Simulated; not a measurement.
The strontium ion Sr25+, configuration [Ne] 3s1 3p1 3d1 (not the ground configuration). All-electron calculation, non-relativistic Kohn-Sham, exchange-only B88, spin-polarised, spherical densities, point nucleus; open shells are filled with parallel spins first (spin-orbit coupling, left out, can overturn this in heavy ions); relativity is left out, which matters for an element this heavy. Program: a radial shooting solver on a logarithmic mesh with Libxc functionals.

Normalised radial functions P(r) = r R(r), r in bohr:

```
   r/bohr * 2s down, o 2p down, + 3s down (the largest magnitude, 2.51, reaches the edge; | marks zero, & curves that meet)
 0.002562                             o + *
 0.003556                             o +  *
 0.004976                             o  +   *
 0.006908                             |o  +   *
 0.009589                             |o   +    *
  0.01342                             | o   +     *
  0.01863                             |   o  +      *
  0.02586                             |     +o     *
  0.03618                             |   +     *o
  0.05023                             |+*             o
  0.07029                    *   +    |                     o
  0.09758         *         +         |                          o
   0.1355  *               +          |                          o
   0.1895    *                     +  |                    o
   0.2631              *              |        +  o
   0.3653                       *     |    o            +
   0.5111                            *|o              +
   0.7096                             &      +
   0.9929                             &+
    1.378                             &
```

2s down: eigenvalue -3200.9 eV, 1 radial node at r = 0.0541 bohr, <r> = 0.174 bohr, 90 % of the charge inside 0.267 bohr. 2p down: eigenvalue -3029.4 eV, 0 radial nodes, <r> = 0.149 bohr, 90 % of the charge inside 0.242 bohr. 3s down (empty): eigenvalue -1209.8 eV, 2 radial nodes at r = 0.0520, 0.209 bohr, <r> = 0.429 bohr, 90 % of the charge inside 0.623 bohr.

The run behind this took 0.12 s on one thread (processor not recorded).
